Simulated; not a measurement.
Values are calculated unless marked as measured or tabulated.
The radium ion Ra60+, 28 electrons, occupied as [Ar] 3d10.

Code: a radial shooting solver on a logarithmic mesh with Libxc functionals. Model: scalar-relativistic Kohn-Sham, PBEsol, spin-polarised, spherical densities, finite nucleus; Fermi nuclear charge, rms radius 5.7211 fm.

Energy parts (hartree):
| part | energy |
|---|---|
| total | -21895.5691 |
| kinetic | 25678.5799 |
| electron-nucleus | -50703.1454 |
| Hartree | 3419.2202 |
| exchange-correlation | -290.2238 |

Orbitals (lengths in bohr, moments of r in powers of bohr; <r^-3> diverges for s and p1/2; r(90%) holds 90 % of the orbital's charge):
orbital  occ.  eigenvalue (hartree)  r(90%)  <r^-3>      <r^2>  <1/r>
1s          2             -3960.897  0.0269       -  0.0002964  113.5
2s          2             -835.7964  0.0952       -   0.004432  26.78
2p          6             -725.8422  0.0918   39640   0.003869  22.89
3s          2             -299.7419   0.226       -    0.02735  10.12
3p          6             -268.4605   0.233    9959    0.02844  9.022
3d         10             -240.8650   0.217    1160    0.02319  8.412
4s          0             -150.4194   0.427       -     0.1029  5.052
4p          0             -138.4327   0.445    3629     0.1106  4.630

The highest occupied level is 3d at -6554.3 eV. Summed over all electrons, <r^2> = 0.4899 bohr^2, which gives a Langevin (diamagnetic) susceptibility term of -0.388 x 10^-6 cm^3/mol. The density falls to 0.001 e/bohr^3 at r = 0.54 bohr. The electron density at the nucleus is 4.804e+06 e/bohr^3 (large components only).

Cost: the run behind this took 0.17 s (wall time) on one thread (processor not recorded).
